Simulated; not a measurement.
A set of 12 reactions (substitution), with CCSD(T)/CBS values in kJ/mol:

| reaction | ΔE |
| --- | --- |
| `CC(C)(C)F` + `[OH][Al]([F])[O][SiH3]` → `C[O][Al]([F])[O][SiH3]` + `CC(C)F` | 81.8 |
| `NB(Cl)CF` + `CNBO` → `CNBOCF` + `NBCl` | 37.9 |
| `CCCC#N` + `C[O][GeH]([OH])[O]C` → `CC[O][GeH]([O]C)[O]C` + `CC#N` | 46.4 |
| `N/C=N\CC=O` + NH₃ → `NC=O` + `C/N=C\N` | -33.2 |
| `C[C@@H]1B[C@H]1Cl` + `[OH][In]([SH])[SH]` → `C[O][In]([SH])[SH]` + `ClC1BC1` | 60.7 |
| `[AlH2][CH2]C[TeH]` + `C=N` → `C=NC[TeH]` + `[CH3][AlH2]` | -1.5 |
| `C[SiH2]OC(F)(F)F` + `[OH][SnH2][F]` → `[F][SnH2][O]C(F)(F)F` + `C[SiH2]O` | -9.4 |
| `[F][GaH][CH2]S` + `OB[SiH3]` → `[SiH3]BOCS` + `[F][GaH2]` | 78.8 |
| `C=CC(=O)O` + `O[SiH3]` → `O=C(O)O[SiH3]` + `C=C` | 2.2 |
| `BOCN` + H–F → `BOCF` + NH₃ | 18.6 |
| `BC=NB` + CH₃SH → `BN=CSC` + BH₃ | 10.9 |
| `NCOC[SiH3]` + H–F → `NCOCF` + SiH₄ | 25.9 |

Gas-phase electronic energies from the program, PBE0-D4/def2-TZVP geometries. CCSD(T)/CBS is the MP2 limit (def2-TZVPP, def2-QZVPP) plus CCSD(T) − MP2 in def2-TZVPP, frozen cores. This one scheme is used for every species. Double bonds are as drawn, so ΔE can hold a change between cis and trans. DFT in def2-TZVPP. B3LYP here is the variant with VWN-RPA as its local correlation; programs differ in this. Elements past krypton have def2 core potentials. For Ga, Ge, In, Sn, Te outer-core shells are correlated without core-valence functions, which leaves a few kJ/mol of doubt a bond. Scalar relativity is left out up to krypton. Each species was taken in one conformer, which may not be the lowest. Close contacts that the SMILES don't draw, and that count in the energies: S···Ga 2.77 Å in `[F][GaH][CH2]S`.

(1) Give the mean, mean absolute and largest difference (level minus CCSD(T)/CBS, kJ/mol) for: PBE-D4, PBE0-D4, ωB97M-V, r2SCAN, PBE0, B3LYP, HF/def2-TZVPP, MP2/def2-TZVPP, CCSD/def2-TZVPP, CCSD(T)/def2-TZVPP, HF/def2-QZVPP, MP2/def2-QZVPP, SCS-MP2/def2-QZVPP, MP2/CBS(def2). (Best estimate.)

The largest T1 diagnostic in the set is 0.017, for `BC=NB` (customary mark 0.02).

CCSD(T)/CBS is a level of theory with its own doubt, and the functionals carry their triple-zeta basis error, so these figures describe this set and don't rank the functionals.

Answers

(1) The program gave:
| level | mean | mean absolute | largest |
| --- | --- | --- | --- |
| PBE-D4 | -5.8 | 6.0 | -15.7 |
| PBE0-D4 | -4.7 | 5.0 | -14.8 |
| ωB97M-V | -4.7 | 4.8 | -11.6 |
| r2SCAN | -7.1 | 7.1 | -18.4 |
| PBE0 | -5.4 | 6.0 | -18.9 |
| B3LYP | -9.3 | 10.3 | -23.1 |
| HF/def2-TZVPP | -12.8 | 14.7 | -34.4 |
| MP2/def2-TZVPP | 0.1 | 3.0 | -10.9 |
| CCSD/def2-TZVPP | -3.1 | 4.2 | -10.0 |
| CCSD(T)/def2-TZVPP | -2.7 | 2.7 | -8.1 |
| HF/def2-QZVPP | -12.8 | 14.9 | -33.4 |
| MP2/def2-QZVPP | 1.7 | 4.3 | -10.9 |
| SCS-MP2/def2-QZVPP | -1.5 | 2.0 | -5.5 |
| MP2/CBS(def2) | 2.8 | 5.5 | -11.1 |

Wall times of runs on species here (2 to 20 atoms): PBE-D4/def2-TZVPP single point (46 runs), 0.2 to 7 s each on 2 to 6 threads, plus one NVIDIA H100 GPU for 4 of the runs; B97M-V/def2-TZVPP single point (35 runs), 0.45 to 22 s each on 2 to 6 threads, plus one NVIDIA H100 GPU for 2 of the runs; wB97M-V/def2-TZVPP single point (46 runs), 0.55 to 20 s each on 2 to 6 threads, plus one NVIDIA H100 GPU for 4 of the runs; MP2/def2-QZVPP single point (34 runs), 3.4 to 36 s each on 2 to 6 threads, plus one NVIDIA H100 GPU for 5 of the runs; PBE0-D4/def2-TZVP relaxation (46 runs), 0.76 s to 3.5 min each on 2 to 6 threads, plus one NVIDIA H100 GPU for 5 of the runs; PBE0-D4/def2-TZVP vibrational analysis (33 runs), 1.2 s to 3.9 min each on 2 to 4 threads. They ran on various AMD EPYC, Arm Neoverse and Intel Xeon processors (where recorded). Some hosts and some GPUs were shared with other jobs. The program was a development build.
